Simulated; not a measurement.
Charge is removed step by step from the 7s level of Lv, starting from [Rn] 5f14 6d10 7s2 7p4. Level of theory: non-relativistic Kohn-Sham, SCAN, spin-unpolarised, spherical densities, point nucleus; meta-GGA in the generalised Kohn-Sham scheme; relativity is left out, which matters for an element this heavy (a radial shooting solver on a logarithmic mesh with Libxc functionals). At the starting occupation the eigenvalue is -12.234 eV. Estimate the energy to remove one whole electron from this level, the eigenvalue at the end, and how far E(n) bends from a straight line.

Answer. Delta-SCF 15.936 eV; final eigenvalue -19.743 eV; the deviation from the straight line is -0.940 eV at 0.5 electron removed, the largest on the grid computed. Slater's transition state (half an electron removed) gives 15.909 eV. Integrating minus the eigenvalue over the occupation (Janak's theorem) gives 15.935 eV. The mean slope of the eigenvalue, de/dn, is 7.51 eV per electron.

Cost: 11 timed runs behind this took 0.15 to 0.16 s of wall time each (median 0.16 s), on one thread (processor not recorded).
